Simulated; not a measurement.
System: GeI$_{2}$, charge 0, triplet. GeI2 (SMILES [I][Ge][I], triplet).
B3LYP-D3(BJ)/def2-TZVP minimum from the program:
```
Ge
I 1 2.5639
I 1 2.5639 2 120.82
```
Charge 0, spin multiplicity 3.

Total energies in hartree. Open shells are spin-unrestricted; no spin-orbit coupling. Correlated methods leave the cores frozen (noble-gas shells, and filled d and f shells in the p block). Past Kr the def2 sets carry scalar-relativistic core potentials. Spin-orbit terms, left out, reach several kcal/mol for Br and I, and more for heavier atoms. The UHF reference of GeI2 ([I][Ge][I], triplet) is spin-contaminated (<S^2> up to 0.03 over the pure value in the sets run). The triplet is an excited state of GeI2, whose ground state is a closed-shell singlet; the state here is the lowest triplet solution found.

| species | HF/def2-TZVPP | CCSD(T)/def2-TZVPP | HF/def2-QZVPP | CCSD(T)/def2-QZVPP | CCSD(T)/def2-SVP | CCSDT(Q)/def2-SVP |
|---|---|---|---|---|---|---|
| 1: GeI2 (SMILES [I][Ge][I], triplet) | -2668.72298 | -2669.11723 | -2668.76752 | -2669.20822 | -2668.72273 | -2668.72471 |
| 2: Ge (triplet) | -2075.32100 | -2075.38759 | -2075.36298 | -2075.43218 | -2075.11580 | -2075.11612 |
| 3: I (doublet) | -296.65857 | -296.79430 | -296.65973 | -296.81374 | -296.74085 | -296.74112 |

**Question.** Work out the atomisation energy of triplet GeI2 (electronic, to ground-state atoms; smaller than that of the singlet ground state) in kJ/mol: take Hartree-Fock from def2-QZVPP, extrapolate the CCSD(T) correlation energy as X^-3 (X = 3, 4), and add CCSDT(Q) - CCSD(T) in def2-SVP. 1 hartree = 2625.5 kJ/mol.

**Answer.** 
Species 1: correlation (64·(-0.44070) - 27·(-0.39425))/37 = -0.47460; step -0.00198; E1 = -2668.76752 + (-0.47460) + (-0.00198) = -2669.24410
Species 2: correlation (64·(-0.06920) - 27·(-0.06659))/37 = -0.07110; step -0.00032; E2 = -2075.36298 + (-0.07110) + (-0.00032) = -2075.43440
Species 3: correlation (64·(-0.15401) - 27·(-0.13573))/37 = -0.16735; step -0.00027; E3 = -296.65973 + (-0.16735) + (-0.00027) = -296.82735
-1·E1 +1·E2 +2·E3 = 0.15500 hartree = 407.0 kJ/mol.
